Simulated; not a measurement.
Reactions of Ge2H12Si3 (`[GeH3][SiH2][SiH2][SiH2][GeH3]`).

Computed with an electronic-structure code on PBE0-D4/def2-TZVP structures; ΔE is electronic, products minus reactants. CCSD(T)/CBS adds triple-zeta CCSD(T) − MP2 to the extrapolated MP2 energy (def2 sets, frozen cores). This one scheme is used for every species. For Ga, Ge outer-core shells are correlated without core-valence functions, which leaves a few kJ/mol of doubt a bond. Scalar relativity is left out up to krypton. Each species was taken in one conformer, which may not be the lowest.

(1) Order these by ΔE at CCSD(T)/CBS, lowest first. (Best estimate.)
A. `[GeH3][SiH2][SiH2][SiH2][GeH3]` + HCl → `Cl[SiH2][GeH3]` + `[SiH3][SiH2][GeH3]`
B. `[GeH3][SiH2][SiH2][SiH2][GeH3]` + H₂O → `O[SiH2][SiH2][GeH3]` + `[SiH3][GeH3]`
C. `[GeH3][SiH2][SiH2][SiH2][GeH3]` + `[SiH3][GeH2][SiH2][GeH2][SiH3]` → `[SiH3][GeH2][SiH2][GeH2][SiH2][GeH3]` + `[SiH3][SiH2][SiH2][GeH3]`
D. `[GeH3][SiH2][SiH2][SiH2][GeH3]` + `[NH2][GaH2]` → `[GaH2][NH][SiH2][SiH2][GeH3]` + `[SiH3][GeH3]`
E. `[GeH3][SiH2][SiH2][SiH2][GeH3]` + H₂ → `[SiH3][SiH2][SiH2][GeH3]` + GeH₄
F. `[GeH3][SiH2][SiH2][SiH2][GeH3]` + `N=C=S` → `S=C=[N][GeH3]` + `[SiH3][SiH2][SiH2][GeH3]`
G. `[GeH3][SiH2][SiH2][SiH2][GeH3]` + `[SiH3]C1CO1` → `[GeH3][CH]1CO1` + `[SiH3][SiH2][SiH2][SiH2][GeH3]`
H. `[GeH3][SiH2][SiH2][SiH2][GeH3]` → `[SiH3][SiH2][SiH2][GeH3]` + `[GeH2]`

Largest T1 diagnostic: 0.019, for `N=C=S`.

Results:

(1) A (-16.9 kcal/mol), B (-13.4 kcal/mol), D (-8.6 kcal/mol), F (-5.5 kcal/mol), C (0.0 kcal/mol), E (+1.9 kcal/mol), G (+6.2 kcal/mol), H (+47.1 kcal/mol).

Wall-clock times of runs on species here (2 to 20 atoms): PBE0-D4/def2-TZVP relaxation (20 runs), 0.15 to 70 s each on 2 to 8 threads, plus one NVIDIA H100 GPU for 5 of the runs; PBE0-D4/def2-TZVP vibrational analysis (14 runs), 0.15 s to 2.9 min each on 2 to 8 threads, plus one NVIDIA H100 GPU for one of the runs. They ran on various AMD EPYC, Arm Neoverse and Intel Xeon processors (where recorded). Some hosts and some GPUs were shared with other jobs. The program was a development build.
